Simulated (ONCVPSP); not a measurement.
**Building the ONCV potential for chlorine (PBEsol, non-relativistic).**

ONCVPSP 4.0.1 input, shortened (lines: element, Z, core and valence counts, functional; n l f; lmax; l rc ep ncon nbas qcut; lloc lpopt rc5 dvloc0; l nproj debl; icmod fcfact rcfact), PBEsol, non-relativistic:

```
  Cl 17.00    1    4  -116133      upf
    1    0    2.00
    2    0    2.00
    2    1    6.00
    3    0    2.00
    3    1    5.00
    2
    0    0.70    0.00    3    7   22.70
    1    0.85    0.00    4    8   18.90
    2    0.80    0.16    5    8   13.70
    4    5    0.55    1.00
    0    2    2.10
    1    3    1.40
    2    2    1.80
    3    4.75    1.50
```

All-electron outer shells of the reference configuration (PBEsol, non-relativistic, ld1.x):

```csv
shell,level (eV),outermost node (bohr),outermost maximum (bohr)
1s,-2736.04,–,0.06
2s,-250.48,0.12,0.36
2p,-191.36,–,0.30
3s,-20.45,0.56,1.29
3p,-8.58,0.53,1.43
```

Results:

| Property | Result |
| --- | --- |
| Cutoffs needed | 149 Ha and 181 Ha (the cutoffs (Ha) at which the residual kinetic energy of the hardest occupied pseudo-wave falls to 1 and 0.1 mHa per electron) |
| Ghost test | no bound ghost flagged; no localised positive-energy state flagged |
| Largest excitation error | -384 meV (all-electron minus pseudo) for 2s1 2p6 3s2 3p5, out of 4 test configurations |
| rms error of d²Exc/dni dnj | 2.09 mHa without and 2.79 mHa with the model core |

Generation and tests took about 5 s on one core of a shared server CPU.
